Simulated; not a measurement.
Consider the ligand exchange at a Li–O bond: `[Li][O][Li]` + `CNC` → `[Li][N](C)C` + `[Li][OH]`.

Calculated with an electronic-structure code (gas phase, PBE0-D4/def2-TZVP geometries, no zero-point term in ΔE). CBS: MP2 limit from def2 TZ/QZ plus the TZ coupled-cluster correction, frozen cores. DFT in def2-TZVPP. B3LYP here is the variant with VWN-RPA as its local correlation; programs differ in this. For Li outer-core shells are correlated without core-valence functions, which leaves a few kJ/mol of doubt a bond.

| level | ΔE (eV) |
| --- | --- |
| B3LYP-D4 | 0.20 |
| r2SCAN | 0.16 |

Q: What does CCSD(T)/CBS give? (Best estimate.)

A: Computed: +0.16 eV. The listed levels differ from it by 0.04, 0.00 eV.

Q: What do rigid-rotor, harmonic-oscillator terms from PBE0-D4/def2-TZVP frequencies (298.15 K, 1 bar) make of the CCSD(T)/CBS value? (Estimate.)

A: The calculation gave: ΔZPE = -0.11 eV, ΔH = +0.06 eV, ΔS = 1 J/(mol·K), ΔG = +0.06 eV.

Largest T1 diagnostic among the species: 0.021, so the coupled-cluster value is less sure than usual.

The D4 term adds −0.04 eV with B3LYP and −0.02 eV with PBE0; it sums over pairs of atoms, weighted by their polarisabilities, and B3LYP, whose exchange is more repulsive, gets the larger term. From r2SCAN to r2SCAN0 (25 % exact exchange), in def2-TZVPP and without D4, ΔE moves by −0.04 eV.

CCSD(T)/CBS has its own doubt, a few kJ/mol and more with outer-core shells, so smaller differences from it don't rank the levels.

Wall-clock times of runs on species here (3 to 10 atoms): PBE0-D4/def2-TZVPP single point (4 runs), 0.51 to 1.8 s each; B3LYP-D4/def2-TZVPP single point (4 runs), 0.71 to 2.8 s each; CCSD(T)/def2-TZVPP single point (4 runs), 0.75 to 29 s each; PBE0-D4/def2-TZVP vibrational analysis (4 runs), 2.2 to 67 s each. They ran on 2 threads of AMD EPYC 7R13 (where recorded). Some hosts were shared with other jobs. The program was a development build.
